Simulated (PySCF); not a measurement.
These 2 structures share the formula BGeH9O2Si2. Method used: PySCF 2.14.0, PBE0-D3(BJ)/def2-SVP geometry optimisation, gas phase. Energies are electronic, without zero-point or thermal terms, for one conformer each. No frequencies were run at this level. Point groups hold within 0.08 Å.

Problem. Order them by energy at this level, lowest first, and give relative energies in kcal/mol.
A. `[OH:1][B:2]([OH:3])[Si@H:4]([SiH3:5])[GeH3:6]` with H–O1–B2–O3 0°, O1–B2–O3–H 1°, O1–B2–Si4–Si5 120°
B. `[OH:1][B:2]([OH:3])[SiH2:4][SiH2:5][GeH3:6]` with H–O1–B2–O3 0°, O1–B2–O3–H 0°, O1–B2–Si4–Si5 -179°, B2–Si4–Si5–Ge6 -5°

Solution. A (0.0), B (1.8).

Neighbours under 2.5 kcal/mol apart (OB(O)[Si@H]([SiH3])[GeH3] and OB(O)[SiH2][SiH2][GeH3]) can change places with a better method, another conformer or zero-point energy.

| SMILES | E (Eh) | E rel (kcal/mol) | dipole (D) | point group | A, B, C (MHz) |
| --- | --- | --- | --- | --- | --- |
| OB(O)[Si@H]([SiH3])[GeH3] | -2835.52767 | 0.0 | 4.06 | C1 | 1479, 916.7, 613.1 |
| OB(O)[SiH2][SiH2][GeH3] | -2835.52483 | 1.8 | 4.05 | near Cs | 2155, 733.7, 558.4 |

Problem. How do the relative energies change in single points at PBE0/pcSseg-1 (no added dispersion term) on the same geometries?

Solution. 
| SMILES | PBE0-D3(BJ)/def2-SVP (kcal/mol) | PBE0/pcSseg-1 (kcal/mol) | shift |
| --- | --- | --- | --- |
| OB(O)[Si@H]([SiH3])[GeH3] | 0.0 | 0.0 | 0.0 |
| OB(O)[SiH2][SiH2][GeH3] | 1.8 | 1.5 | -0.3 |

Each column counts from its own lowest isomer. The order is unchanged; the largest shift is 0.3 kcal/mol.

Problem. As an exercise, what shares would exp(−E/RT) give at 2000 K from these electronic energies alone (no entropy, no degeneracies)?

Solution. RT = 3.974 kcal/mol: OB(O)[Si@H]([SiH3])[GeH3] 61.0 %, OB(O)[SiH2][SiH2][GeH3] 39.0 %.

Wall times with 15 atoms in the input: PBE0/pcSseg-1 NMR shielding (2 runs), 51 to 52 s each; PBE0-D3(BJ)/def2-SVP geometry optimisation (2 runs), 2.6 to 3.2 min each. They ran on one thread of Arm Neoverse N1. The times give a sense of scale, and aren't a controlled comparison. The hosts were shared with other jobs.
